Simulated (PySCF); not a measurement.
C7H5F2 (doublet state).
Atom-mapped SMILES: `[CH:1]#[C:2][C@@:3]1([F:4])[CH:5][CH:6]=[C:7]1[CH2:8][F:9]` (hydrogens: H10 on C1; H11 on C5; H12 on C6; H13, H14 on C8)

Structure used (GFN2-xTB), in Å, numbered top down from 1:
```
atom  x, y, z in Å
C1     2.6967   -0.8813    0.3796
C2     1.6856   -0.3137    0.6789
C3     0.4708    0.3810    1.0395
F4     0.2537    0.3018    2.4043
C5     0.3123    1.7718    0.4312
C6    -0.7584    1.3376   -0.3332
C7    -0.7540    0.0445    0.1829
C8    -1.5374   -1.1931    0.0494
F9    -2.4318   -1.1114   -0.9868
H10    3.5826   -1.3755    0.1120
H11    0.8596    2.6794    0.5643
H12   -1.3724    1.8118   -1.0755
H13   -0.8852   -2.0565   -0.1487
H14   -2.1228   -1.3969    0.9601
```

The hyperfine couplings belong to this conformer and change with its torsions.

Computed with UKS B3LYP, pcH-1 on C F H, non-relativistic, mean-field spin-orbit, GIAO (PySCF). Geometry: GFN2-xTB, one conformer, isolated molecule. The geometry wasn't refined by DFT: couplings that depend on bond lengths, twists or pyramidal angles can differ widely from those at the functional's own minimum. The SCF solution wasn't tested for stability. ⟨S²⟩ is 0.776 where a pure state has 0.75.

Problem. Match the computed a_iso(19F) values +6.3, +3.5 MHz with the sites F4; F9.

Solution. 
```json
{"site": "F4", "a_iso (MHz)": "+3.5", "ρ(0) (bohr⁻³)": "+0.0008", "position": "2 bonds from C7", "distance from C5 (Å)": "2.46", "bound to": "C3", "spin population there": "-0.08", "largest |T| (MHz)": "21.4"}
{"site": "F9", "a_iso (MHz)": "+6.3", "ρ(0) (bohr⁻³)": "+0.0015", "position": "2 bonds from C7", "distance from C5 (Å)": "4.23", "bound to": "C8", "spin population there": "-0.05", "largest |T| (MHz)": "14.5"}
```

Problem. The isotropic 1H couplings are +85.6, +66.9, -46.0, +10.1, -2.0 MHz. Assign them to H10; H11; H12; H13; H14.

Solution. 
```csv
site,a_iso (MHz),ρ(0) (bohr⁻³),position,distance from C5 (Å),bound to,spin population there,largest |T| (MHz)
H10,-2.0,-0.0005,4 bonds from C5,4.55,C1,+0.03,2.4
H11,-46.0,-0.0103,1 bond from C5,1.07,C5,+0.67,26.8
H12,+10.1,+0.0023,"2 bonds from C7, on C6 of spin population -0.25",2.26,C6,-0.25,4.2
H13,+66.9,+0.0150,2 bonds from C7,4.05,C8,-0.05,6.4
H14,+85.6,+0.0192,2 bonds from C7,4.03,C8,-0.05,6.3
```

ρ(0) is the spin density at the nucleus and T the dipolar tensor. The Mulliken spin populations are largest on C5 (+0.67), C7 (+0.64), C6 (-0.25) and C3 (-0.08). The positive populations add up to 1.41 and the negative ones to -0.41, together 2S = 1. The angles at C5 add up to 360.0°, so it is planar; its axial dipolar tensor and the negative coupling of its proton fit spin in a p orbital normal to that plane. Main spin sites, with 60 % or more of the largest population: C5, C7; positions count bonds from the nearest.

Examples of negative spin density at the nucleus (bohr⁻³): C6 (-0.0425), C3 (-0.0295) and C8 (-0.0226).

The run took 87 s wall (grids of density and orbitals included) on one thread of an Arm Neoverse V1, shared host, and the process peaked at 1.0 GiB of memory.
